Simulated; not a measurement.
Gas-phase electronic energies from the program, PBE0-D4/def2-TZVP geometries. CBS: MP2 limit from def2 TZ/QZ plus the TZ coupled-cluster correction, frozen cores. DFT in def2-TZVPP. B3LYP here is the variant with VWN-RPA as its local correlation; programs differ in this. For Ga outer-core shells are correlated without core-valence functions, which leaves a few kJ/mol of doubt a bond. Scalar relativity is left out up to krypton. Each species was taken in one conformer, which may not be the lowest. Close contacts that the SMILES don't draw, and that count in the energies: O···Ga 2.13 Å in `B[CH]([GaH2])CO`; Ga···O 2.21 Å in `OC[CH2][GaH2]`.

Consider the ligand exchange at a B–C bond: `B[CH]([GaH2])CO` + `CC(C)N` → `BNC(C)C` + `OC[CH2][GaH2]`.

```csv
level,ΔE (kJ/mol),difference from CCSD(T)/CBS
PBE-D4,-92.3,0.5
r2SCAN-D4,-92.5,0.3
ωB97X-V,-97.3,-4.5
ωB97M-V,-95.4,-2.6
PBE,-94.1,-1.3
PBE0,-94.1,-1.3
B3LYP,-102.3,-9.5
CCSD/def2-TZVPP,-95.5,-2.7
HF/def2-QZVPP,-106.1,-13.3
CCSD/CBS(def2),-94.8,-2.0
CCSD(T)/CBS,-92.8,0
```

Largest T1 diagnostic among the species: 0.012.

The D4 term adds +3.2 kJ/mol with B3LYP and +1.5 kJ/mol with PBE0; it sums over pairs of atoms, weighted by their polarisabilities, and B3LYP, whose exchange is more repulsive, gets the larger term. In def2-TZVPP, CCSD(T) changes the Hartree–Fock value by +12.5 kJ/mol (the triples alone add +2.0 kJ/mol) and MP2 changes it by +14.4 kJ/mol.

CCSD(T)/CBS has its own doubt, a few kJ/mol and more with outer-core shells, so smaller differences from it don't rank the levels.

Wall-clock times of runs on species here (11 to 15 atoms): PBE0-D4/def2-TZVPP single point (4 runs), 1.9 to 2.7 s each on 2 to 4 threads, plus one NVIDIA H100 GPU for one of the runs; PBE0-D4/def2-TZVP vibrational analysis (3 runs), 1.7 to 2.9 min each on 4 threads. They ran on various AMD EPYC, Arm Neoverse and Intel Xeon processors. The hosts and some GPUs were shared with other jobs. The program was a development build.
